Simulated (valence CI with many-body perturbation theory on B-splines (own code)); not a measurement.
# Level structure of Bh XXXV

Computed by relativistic CI+MBPT: five valence electrons over a frozen Dirac-Fock core [Xe] 4f14, radial functions for each j: 7 s, 7 p, 8 d, 6 f, 4 g, 1 h, with the one-electron correlation potential Σ1 (screened to all orders), the two-electron term Σ2, the three-electron term Σ3, Breit, model QED; selected single and double excitations, second order for the rest (own B-spline code, finite nucleus).

No measured spectrum was set against this ion. As an estimate, large intervals hold to a few tenths of a per cent, small ones and those within an open d or f shell to about a per cent. The list stops below the first excitations out of the core. Only levels of the ground parity were solved; by the run's estimate the other parity begins above the list, which can be wrong where configurations are misplaced.

Levels 1 to 36 of 36, with energies above the lowest level, (5d3/2^4 5d5/2) J=5/2. "Leading %" is the weight of the configuration and term that name the level; weights of strongly mixed levels are sums over their largest components and can fall short. In the jj column 3d3/2^4 stands for four electrons in 3d with j = 3/2. Lifetimes count E1, E2, E3, M1 and M2 decay at the calculated energies, and are blank where another channel may lead or the interval is too uncertain; long ones can be off by a factor of two.

```csv
No.,Configuration,Term,J,E (cm⁻¹),Leading %,g,Lifetime,Leading jj
1,5d5,2D,5/2,0,26,1.254,,5d3/2^4 5d5/2 (98 %)
2,5d5,6S,5/2,203770,32,1.335,3.82 μs,5d3/2^3 5d5/2^2 (97 %)
3,5d5,4G,7/2,231390,30,1.175,8.16 μs,5d3/2^3 5d5/2^2 (99 %)
4,5d5,4D,3/2,235090,38,1.136,3.91 μs,5d3/2^3 5d5/2^2 (99 %)
5,5d5,2H,11/2,238470,46,1.100,,5d3/2^3 5d5/2^2 (99 %)
6,5d5,2G,9/2,248830,35,1.136,2.64 ms,5d3/2^3 5d5/2^2 (99 %)
7,5d5,2D,5/2,256880,38,1.126,173 μs,5d3/2^3 5d5/2^2 (98 %)
8,5d5,4P,1/2,265860,35,1.736,685 μs,5d3/2^3 5d5/2^2 (96 %)
9,5d5,2F,7/2,266720,40,1.063,219 μs,5d3/2^3 5d5/2^2 (99 %)
10,5d5,2D,3/2,308670,65,0.806,47.2 μs,5d3/2^3 5d5/2^2 (96 %)
11,5d5,6S,5/2,432460,38,1.340,1.95 μs,5d3/2^2 5d5/2^3 (96 %)
12,5d5,4D,7/2,454130,52,1.215,3.37 μs,5d3/2^2 5d5/2^3 (99 %)
13,5d5,4G,11/2,458810,51,1.098,5.02 μs,5d3/2^2 5d5/2^3 (99 %)
14,5d5,4G,9/2,461690,64,1.148,5.03 μs,5d3/2^2 5d5/2^3 (98 %)
15,5d5,4D,1/2,469330,79,0.433,2.70 μs,5d3/2^2 5d5/2^3 (99 %)
16,5d5,2I,13/2,473860,100,1.074,24.9 μs,5d3/2^2 5d5/2^3 (100 %)
17,5d5,4P,3/2,475470,53,1.166,2.04 μs,5d3/2^2 5d5/2^3 (99 %)
18,5d5,2F,5/2,477070,42,1.020,3.60 μs,5d3/2^2 5d5/2^3 (98 %)
19,5d5,2H,9/2,492770,52,1.109,3.17 μs,5d3/2^2 5d5/2^3 (100 %)
20,5d5,2G,7/2,496790,61,0.989,10.1 μs,5d3/2^2 5d5/2^3 (99 %)
21,5d5,4F,5/2,499390,65,1.057,2.95 μs,5d3/2^2 5d5/2^3 (99 %)
22,5d5,2D,3/2,500010,82,0.870,7.50 μs,5d3/2^2 5d5/2^3 (96 %)
23,5d5,4P,1/2,514180,49,1.748,4.15 μs,5d3/2^2 5d5/2^3 (94 %)
24,5d5,2G,7/2,517290,48,1.034,5.93 μs,5d3/2^2 5d5/2^3 (98 %)
25,5d5,2G,9/2,536900,81,1.106,10.9 μs,5d3/2^2 5d5/2^3 (99 %)
26,5d5,2P,3/2,567350,74,1.185,10.1 μs,5d3/2^2 5d5/2^3 (98 %)
27,5d5,2D,5/2,579120,81,1.183,6.32 μs,5d3/2^2 5d5/2^3 (97 %)
28,5d5,4P,5/2,688700,33,1.260,1.31 μs,5d3/2 5d5/2^4 (98 %)
29,5d5,2F,7/2,711380,28,1.188,1.89 μs,5d3/2 5d5/2^4 (99 %)
30,5d5,4D,3/2,716500,32,1.024,1.53 μs,5d3/2 5d5/2^4 (99 %)
31,5d5,2H,11/2,718680,54,1.079,2.44 μs,5d3/2 5d5/2^4 (99 %)
32,5d5,2G,9/2,731530,49,1.121,2.65 μs,5d3/2 5d5/2^4 (98 %)
33,5d5,2D,5/2,741430,56,1.114,2.42 μs,5d3/2 5d5/2^4 (97 %)
34,5d5,2G,7/2,748600,48,1.026,2.63 μs,5d3/2 5d5/2^4 (98 %)
35,5d5,2P,1/2,760700,41,1.406,2.59 μs,5d3/2 5d5/2^4 (96 %)
36,5d5,2D,3/2,800770,73,0.855,2.10 μs,5d3/2 5d5/2^4 (97 %)
```

The ionisation energy to 5d4 3P_0 of the next ion comes out as 1127.4 eV (NIST: 1126 ± 5 eV (theoretical)). All 36 levels together are meant to be complete up to 943050 cm⁻¹.

The calculation behind this needed 5.2 min (wall time) on one thread of Arm Neoverse V2. The host was shared, so the time is rough.
